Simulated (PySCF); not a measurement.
Geometry:
| atom | x (Å) | y (Å) | z (Å) |
| --- | --- | --- | --- |
| B1 | 0.664 | 2.276 | -1.103 |
| P2 | 0.199 | 0.922 | 0.173 |
| C3 | -1.150 | -0.287 | -0.289 |
| C4 | -2.449 | 0.517 | -0.396 |
| C5 | -1.281 | -1.380 | 0.764 |
| C6 | -0.781 | -0.883 | -1.649 |
| C7 | 0.442 | 1.010 | 1.947 |
| C8 | 1.332 | 0.227 | 1.360 |
| O9 | 2.402 | -0.492 | 1.600 |
| C10 | 3.017 | -1.089 | 0.468 |
| H11 | 1.099 | 1.648 | -2.062 |
| H12 | -0.375 | 2.870 | -1.355 |
| H13 | 1.506 | 2.950 | -0.531 |
| H14 | -3.271 | -0.144 | -0.713 |
| H15 | -2.730 | 0.961 | 0.573 |
| H16 | -2.362 | 1.330 | -1.132 |
| H17 | -1.531 | -0.967 | 1.753 |
| H18 | -0.351 | -1.961 | 0.871 |
| H19 | -2.083 | -2.078 | 0.474 |
| H20 | 0.161 | -1.453 | -1.601 |
| H21 | -1.573 | -1.574 | -1.979 |
| H22 | -0.664 | -0.103 | -2.416 |
| H23 | 0.148 | 1.468 | 2.889 |
| H24 | 3.925 | -1.586 | 0.831 |
| H25 | 3.282 | -0.328 | -0.281 |
| H26 | 2.349 | -1.837 | 0.011 |

[PySCF 2.14: GIAO KT3/pcSseg-1 shieldings; structure optimised with PBE0-D3(BJ)/def2-SVP; single conformer; equivalent nuclei averaged; non-relativistic Hamiltonian; in vacuum]

δ = σ(ref) − σ, references computed at the same level: TMS for ¹³C and ¹H; BF3·OEt2 for ¹¹B; H3PO4 for ³¹P; ¹⁷O vs H2O.

```tsv
atoms	nucleus	count	δ (ppm)
C8	¹³C	1	?
H23	¹H	1	5.73
C7	¹³C	1	77.5
H14/H15/H16/H17/H18/H19/H20/H21/H22	¹H	9	?
C10	¹³C	1	?
C4/C5/C6	¹³C	3	?
P2	³¹P	1	-56.6
H24/H25/H26	¹H	3	3.84
C3	¹³C	1	37.0
B1	¹¹B	1	-46.4
H11/H12/H13	¹H	3	1.13
O9	¹⁷O	1	118.2
```

Q: Estimate the values marked ?.

A: 
- C8: 147.0 ppm, alkene carbon bearing oxygen; an sp2 carbon further deshielded by the attached heteroatom
- C10: 60.5 ppm, methyl carbon bonded to O; the inductive effect lowers its shielding
- C4/C5/C6: 28.0 ppm, methyl carbon; aliphatic region, no heteroatom directly attached
- H14/H15/H16/H17/H18/H19/H20/H21/H22: 1.08 ppm, hydrogen on a methyl carbon

Hydrogens on boron are broadened and split by ¹¹B (spin 3/2, 80 %) and 10B (spin 3). Shifts are as computed, not scaled to solution data. Of 1328 compounds with measured shifts, 309 miss one by over three times the rms of a fit or turn the order of signals round; such compounds aren't used in these exercises. Signals without a measured value on file couldn't be tested in this way. Experimental scales use liquid or dissolved standards, which lie at an offset from isolated H2O (liquid H2O: subtract about 36 ppm) and H3PO4.

The KT3/pcSseg-1 NMR shielding run behind this (26 atoms in its input) took 2.4 min of wall time on one thread of Arm Neoverse N1, with a peak memory of 0.96 GiB. The host was shared, so the time is rough.
